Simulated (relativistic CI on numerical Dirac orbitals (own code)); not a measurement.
# Ds93+: q coefficients and field-shift factors

These numbers are calculated, not measured: Dirac-Coulomb-Breit CI, KLI orbitals optimised for each configuration, derivatives by finite differences, unscaled Slater integrals, QED left out (own radial code, finite nucleus).

CI space (outside the closed core [Ne]): 3s²3p⁵, 3s²3p⁴3d, 3s3p⁶, 3s3p⁵3d, 3s3p⁴3d², 3p⁶3d, 3p⁵3d², 3p⁴3d³. Double excitations out of closed p, d and f shells are left out; levels of such configurations are missing from the list, as are those of other unlisted configurations, and high levels can miss mixing partners.

With x = (α/α₀)² − 1 an excitation energy changes as ω = ω₀ + qx; K = 2q/ω₀ is the relative enhancement. Terms are leading LS components, so labels can repeat. The field-shift factor is F = δν/δ⟨r²⟩ for the transition from the lowest level.

Lowest level 3s²3p⁵ ²P°3/2.

```
         Level  ω₀ (cm⁻¹)   q (cm⁻¹)      K  F (GHz/fm²)
3s²3p⁴3d ²D3/2    3219801     437700  0.272          622
3s²3p⁴3d ⁴D5/2    3311905     427800  0.258          635
3s²3p⁴3d ²F7/2    3319698     397300  0.239          643
3s²3p⁴3d ⁴P1/2    3325726     444000  0.267          584
3s²3p⁴3d ²D3/2    3623681     451600  0.249          676
3s²3p⁴3d ²F7/2    7174153  4.575e+06   1.28         1580
3s²3p⁴3d ⁴F9/2    7191296  4.559e+06   1.27         1620
3s²3p⁴3d ²P1/2    7337024  4.622e+06   1.26         1420
3s²3p⁴3d ²D5/2    7602941  4.619e+06   1.21         1610
3s²3p⁴3d ²P3/2    7702189  4.631e+06    1.2         1620
3s²3p⁴3d ²D5/2    7761086  4.633e+06   1.19         1560
 3s²3p⁵ ²P°1/2   21435707    3.7e+07   3.45       -60600
   3s3p⁶ ²S1/2   24359304  3.746e+07   3.08      -151000
```

At this charge energies of transitions that change n are usually good to better than 1 %, and those within a shell (Δn = 0) to a few per cent.
